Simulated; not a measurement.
Ru(PH3)2(CO)3 (C₃H₆O₃P₂Ru). The state is a singlet with charge 0. Geometry PBE-D4/def2-SVP.

Cartesian coordinates in Å:
```
Ru 0.004 -0.009 -0.003
P -0.907 2.023 0.661
H -0.335 2.723 1.772
H -2.276 2.079 1.078
H -0.939 3.116 -0.265
P 0.916 -2.043 -0.667
H 0.881 -3.156 0.232
H 2.304 -2.116 -1.012
H 0.393 -2.708 -1.822
C 1.307 0.128 1.400
O 2.088 0.239 2.263
C 0.376 0.733 -1.735
O 0.589 1.213 -2.779
C -1.682 -0.864 0.332
O -2.720 -1.356 0.546
```

In the def2 sets Ru takes a core potential; there is no spin–orbit coupling. LC-ωPBE has ω = 0.4 bohr⁻¹.

(1) Estimate the orbital energies around the gap (eV) with LDA (SPW92)/def2-TZVP, r2SCAN-D4/def2-TZVP, r2SCAN-D4/def2-TZVPD, PBE0-D4/def2-TZVPD, LC-ωPBE/def2-TZVP.

Answers

(1) 
```
orbital  LDA (SPW92)/def2-TZVP  r2SCAN-D4/def2-TZVP  r2SCAN-D4/def2-TZVPD  PBE0-D4/def2-TZVPD  LC-ωPBE/def2-TZVP
 HOMO−9                 -10.32               -10.55                -10.57              -11.71             -14.60
 HOMO−8                 -10.27               -10.55                -10.57              -11.71             -14.60
 HOMO−7                 -10.27               -10.49                -10.51              -11.59             -14.44
 HOMO−6                 -10.14               -10.44                -10.46              -11.59             -14.44
 HOMO−5                 -10.14               -10.44                -10.46              -11.43             -14.11
 HOMO−4                  -8.24                -8.39                 -8.41               -9.26             -11.79
 HOMO−3                  -6.93                -6.97                 -7.00               -7.96             -10.32
 HOMO−2                  -6.93                -6.97                 -7.00               -7.96             -10.32
 HOMO−1                  -5.38                -5.35                 -5.38               -6.19              -8.46
   HOMO                  -5.38                -5.35                 -5.38               -6.19              -8.46
   LUMO                  -2.16                -1.70                 -1.75               -1.08               1.29
 LUMO+1                  -2.07                -1.62                 -1.68               -0.99               1.48
 LUMO+2                  -1.62                -1.21                 -1.27               -0.50               1.80
 LUMO+3                  -1.22                -0.77                 -0.82               -0.10               2.35
 LUMO+4                  -1.22                -0.77                 -0.82               -0.09               2.35
 LUMO+5                  -0.67                -0.23                 -0.30                0.12               2.35
```

Run times: 5 timed runs behind this (inputs of 15 atoms) took 7 to 10 s of wall time each (median 8.5 s), on one NVIDIA H100 GPU, with 2 threads of AMD EPYC 7R13. Among them: PBE0-D4/def2-TZVPD single point, 7 s; r2SCAN-D4/def2-TZVPD single point, 7.5 s; LC-wPBE/def2-TZVP single point, 8.5 s; r2SCAN-D4/def2-TZVP single point, 10 s. Launch command: `dft run in.yaml --threads 2 --pin off --events-out ev --progress --plain --max-ram 32768MiB --backend cuda --devices 0, --max-vram 18GiB`. Each time covers all that its run computed. The hosts and some GPUs were shared with other jobs. The program was a development build.
